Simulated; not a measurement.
The californium ion Cf68+, configuration [Ar] 3d10 4s2. Calculated with a radial shooting solver on a logarithmic mesh with Libxc functionals: Dirac Kohn-Sham, relativistic LDA (MacDonald-Vosko exchange, VWN5 correlation), spin-unpolarised, spherical densities, finite nucleus; Fermi nuclear charge, rms radius 5.84 fm (estimated from 0.836 A^(1/3) + 0.57 fm).

Radial electron density D(r) = 4 pi r^2 rho(r):

```
   r/bohr * D(r) (the largest magnitude, 185, reaches the edge; | marks zero)
 0.001046 |         *
  0.00117 |          *
 0.001319 |            *
 0.001487 |              *
 0.001676 |                *
  0.00189 |                   *
 0.002114 |                     *
 0.002384 |                        *
 0.002688 |                           *
  0.00303 |                             *
 0.003389 |                                *
 0.003821 |                                   *
 0.004309 |                                      *
 0.004858 |                                        *
 0.005477 |                                           *
 0.006127 |                                            *
 0.006908 |                                             *
 0.007788 |                                             *
 0.008781 |                                             *
 0.009822 |                                            *
  0.01107 |                                           *
  0.01249 |                                         *
  0.01408 |                                        *
  0.01587 |                                       *
  0.01775 |                                       *
  0.02002 |                                        *
  0.02257 |                                          *
  0.02545 |                                             *
  0.02846 |                                                 *
  0.03209 |                                                    *
  0.03618 |                                                      *
   0.0408 |                                                      *
    0.046 |                                                    *
  0.05145 |                                                *
  0.05801 |                                            *
  0.06541 |                                         *
  0.07375 |                                         *
  0.08249 |                                          *
    0.093 |                                             *
   0.1049 |                                               *
   0.1182 |                                               *
   0.1333 |                                          *
   0.1491 |                                   *
   0.1681 |                          *
   0.1895 |                 *
   0.2137 |           *
    0.239 |       *
   0.2695 |    *
   0.3039 |  *
   0.3426 | *
   0.3863 |*
   0.4321 *
   0.4872 *
   0.5493 *
   0.6193 *
   0.6927 *
    0.781 *
```

D(r) has 3 maxima, at r = 0.00773, 0.0383, 0.109 bohr, and minima at 0.0168, 0.0714 bohr, inside which lie 2.11, 10.93 electrons.

The run behind this took 0.08 s on one thread (processor not recorded).
